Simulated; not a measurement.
Isolated molecules relaxed with PBE0-D4/def2-TZVP; ΔE leaves out vibrations. CBS: MP2 limit from def2 TZ/QZ plus the TZ coupled-cluster correction, frozen cores. This one scheme is used for every species. DFT in def2-TZVPP. Each species was taken in one conformer, which may not be the lowest.

`CN[SiH](C)F` + `[NH2][Al]([F])[F]` → `C[NH][Al]([F])[F]` + `CN[SiH2]F`  (substitution at a C–Si bond)

```csv
level,ΔE (eV)
revPBE,0.91
CCSD(T)/def2-SVP,0.76
HF/CBS(def2),0.87
MP2/CBS(def2),1.02
```

**Question.** What does CCSD(T)/CBS give? (Estimate.)

**Answer.** The program gave: +0.98 eV. The listed levels differ from it by -0.07, -0.22, -0.11, 0.04 eV.

Largest T1 diagnostic among the species: 0.012.

The D4 term adds +0.03 eV with B3LYP and +0.02 eV with PBE0; it sums over pairs of atoms, weighted by their polarisabilities, and B3LYP, whose exchange is more repulsive, gets the larger term. Leaving LDA and LC-ωPBE aside and taking each functional with its dispersion term where it has one, the values, not all of them listed here, spread over 0.11 eV, from BLYP-D4 to B97M-V.

B3LYP here is the variant with VWN-RPA as its local correlation; programs differ in this.

CCSD(T)/CBS has its own doubt, a few kJ/mol and more with outer-core shells, so smaller differences from it don't rank the levels.

Wall times of runs on species here (6 to 13 atoms): BLYP-D4/def2-TZVPP single point (4 runs), 0.9 to 3.7 s each; PBE0-D4/def2-TZVP vibrational analysis (4 runs), 30 s to 3.8 min each. They ran on 2 to 4 threads of AMD EPYC 7R13 or Arm Neoverse V1 (where recorded). Some hosts were shared with other jobs. The program was a development build.
